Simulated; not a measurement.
O VIII, configuration 1s1. All-electron calculation, scalar-relativistic Kohn-Sham, PBE, spin-unpolarised, spherical densities, point nucleus; without spin polarisation the odd electron is poorly described. Program: a radial shooting solver on a logarithmic mesh with Libxc functionals.

Normalised radial functions P(r) = r R(r), r in bohr:

```
   r/bohr * 1s (the largest magnitude, 2.07, reaches the edge; | marks zero)
 0.007306 |       *
 0.008505 |         *
 0.009901 |          *
  0.01153 |            *
  0.01342 |             *
  0.01562 |                *
  0.01819 |                  *
  0.02117 |                    *
  0.02465 |                       *
  0.02869 |                          *
  0.03314 |                              *
  0.03858 |                                 *
  0.04491 |                                     *
  0.05228 |                                        *
  0.06086 |                                            *
  0.07085 |                                               *
  0.08249 |                                                  *
  0.09603 |                                                    *
   0.1118 |                                                      *
   0.1301 |                                                      *
   0.1515 |                                                     *
   0.1764 |                                                   *
   0.2053 |                                               *
    0.239 |                                          *
   0.2783 |                                   *
    0.324 |                            *
   0.3771 |                      *
   0.4391 |               *
   0.5111 |          *
    0.595 |     *
   0.6927 |   *
```

1s: eigenvalue -806.53 eV, 0 radial nodes, <r> = 0.189 bohr, 90 % of the charge inside 0.337 bohr.

Run time: the run behind this took 0.04 s (wall time) on one thread (processor not recorded).
